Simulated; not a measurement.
Eu+, 62 electrons, occupied as [Xe] 4f(up 4, down 3) 6s(up 0.5, down 0.5) (fractional occupations, a model configuration).

All-electron calculation, scalar-relativistic Kohn-Sham, LDA (Slater exchange, Perdew-Wang correlation), spin-polarised, spherical densities, finite nucleus; Fermi nuclear charge, rms radius 5.1115 fm. Program: a radial shooting solver on a logarithmic mesh with Libxc functionals.

Energy parts (hartree):
| part | energy |
|---|---|
| total | -10835.6959 |
| kinetic | 11604.1451 |
| electron-nucleus | -26403.0194 |
| Hartree | 4197.6261 |
| exchange-correlation | -234.4478 |

Orbitals (lengths in bohr, moments of r in powers of bohr; <r^-3> diverges for s and p1/2):
1s up: occ. 1; eigenvalue (hartree) -1775.828; <r> 0.02234
1s down: occ. 1; eigenvalue (hartree) -1775.828; <r> 0.02234
2s up: occ. 1; eigenvalue (hartree) -291.8562; <r> 0.09518
2s down: occ. 1; eigenvalue (hartree) -291.8558; <r> 0.09518
2p up: occ. 3; eigenvalue (hartree) -260.2089; <r> 0.08392; <r^-3> 10770
2p down: occ. 3; eigenvalue (hartree) -260.2085; <r> 0.08392; <r^-3> 10770
3s up: occ. 1; eigenvalue (hartree) -64.38837; <r> 0.2499
3s down: occ. 1; eigenvalue (hartree) -64.37560; <r> 0.2499
3p up: occ. 3; eigenvalue (hartree) -54.53549; <r> 0.2483; <r^-3> 2242
3p down: occ. 3; eigenvalue (hartree) -54.52283; <r> 0.2482; <r^-3> 2243
3d up: occ. 5; eigenvalue (hartree) -41.32071; <r> 0.2261; <r^-3> 303.8
3d down: occ. 5; eigenvalue (hartree) -41.31081; <r> 0.2260; <r^-3> 303.9
4s up: occ. 1; eigenvalue (hartree) -12.95955; <r> 0.5664
4s down: occ. 1; eigenvalue (hartree) -12.93037; <r> 0.5664
4p up: occ. 3; eigenvalue (hartree) -9.71573; <r> 0.5998; <r^-3> 498.8
4p down: occ. 3; eigenvalue (hartree) -9.68677; <r> 0.5998; <r^-3> 498.7
4d up: occ. 5; eigenvalue (hartree) -5.19337; <r> 0.6545; <r^-3> 56.10
4d down: occ. 5; eigenvalue (hartree) -5.16490; <r> 0.6547; <r^-3> 56.08
4f up: occ. 4; eigenvalue (hartree) -0.34902; <r> 0.9604; <r^-3> 6.877
4f down: occ. 3; eigenvalue (hartree) -0.32477; <r> 0.9734; <r^-3> 6.804
5s up: occ. 1; eigenvalue (hartree) -1.88589; <r> 1.378
5s down: occ. 1; eigenvalue (hartree) -1.87044; <r> 1.381
5p up: occ. 3; eigenvalue (hartree) -1.11475; <r> 1.624; <r^-3> 65.68
5p down: occ. 3; eigenvalue (hartree) -1.10317; <r> 1.630; <r^-3> 65.00
6s up: occ. 0.5; eigenvalue (hartree) -0.32367; <r> 3.804
6s down: occ. 0.5; eigenvalue (hartree) -0.32205; <r> 3.817

The highest occupied level is 6s down at -8.763 eV. The electron density at the nucleus is 6.032e+05 e/bohr^3 (large components only). The density falls to 0.001 e/bohr^3 at r = 4.50 bohr. Spin moment in Bohr magnetons: 1.

Time and hardware: the calculation behind this took 0.27 s of wall time on one thread (processor not recorded).
